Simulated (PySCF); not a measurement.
## [Nd(CN)3]− at several levels of theory

Computed with PySCF 2.14.0 (density fitting, no spin-orbit coupling) at the geometry relaxed with PBE0:

```xyz
7
[Nd(CN)3]− (singlet in the valence; each metal's 4f electrons, 4 of them, lie in its core potential, out of spins and levels)
Nd    0.0000    0.0000    0.0000
C     2.6766    0.0000    0.0000
N     3.8462    0.0000    0.0000
C    -1.3383    2.3180    0.0000
N    -1.9231    3.3309    0.0000
C    -1.3383   -2.3180    0.0000
N    -1.9231   -3.3309    0.0000
```

```json
{"level": "PBE0", "basis": "Nd lcecp-0-SVP with ECP50, C def2-SVP, N def2-SVP", "state": "singlet", "HOMO (eV)": "–", "gap (eV)": "–", "charge on Nd1 (e)": "0.85", "population of f-type functions on Nd1 (polarisation alone where 4f lies in the core)": "0.02", "dipole about the centre of mass (D)": "0.00", "largest force component (eV/Å)": "0.00"}
{"level": "wB97X", "basis": "the same", "state": "singlet", "HOMO (eV)": "–", "gap (eV)": "–", "charge on Nd1 (e)": "0.87", "population of f-type functions on Nd1 (polarisation alone where 4f lies in the core)": "0.02", "dipole about the centre of mass (D)": "0.00", "largest force component (eV/Å)": "0.36"}
{"level": "PBE0", "basis": "Nd lcecp-0-TZVP with ECP50, C def2-TZVP, N def2-TZVP", "state": "singlet", "HOMO (eV)": "–", "gap (eV)": "–", "charge on Nd1 (e)": "1.32", "population of f-type functions on Nd1 (polarisation alone where 4f lies in the core)": "0.02", "dipole about the centre of mass (D)": "0.00", "largest force component (eV/Å)": "0.88"}
```

In the lcecp rows the 4f levels are missing from HOMO and gap, and the state counts the valence alone.

Charges are Mulliken's, which hang on the basis. The relaxation used the grid (50, 194), these runs (75, 302) or, all-electron (x2c bases, spin-free X2C Hamiltonian), (99, 590).

**Question.** What does B3LYP with Nd lcecp-0-SVP with ECP50, C def2-SVP, N def2-SVP give here?

**Answer.** state singlet, charge on Nd1 (e) 0.75, population of f-type functions on Nd1 (polarisation alone where 4f lies in the core) 0.01, dipole about the centre of mass (D) 0.00, largest force component (eV/Å) 0.17. Time: 5.8 s on 2 threads of Arm Neoverse V1, with other jobs on the host, from an already converged density.

An lcecp potential fixes the number of 4f electrons, so in runs with it no electron can move into or out of that shell; real Nd(II) is rare or takes another configuration.
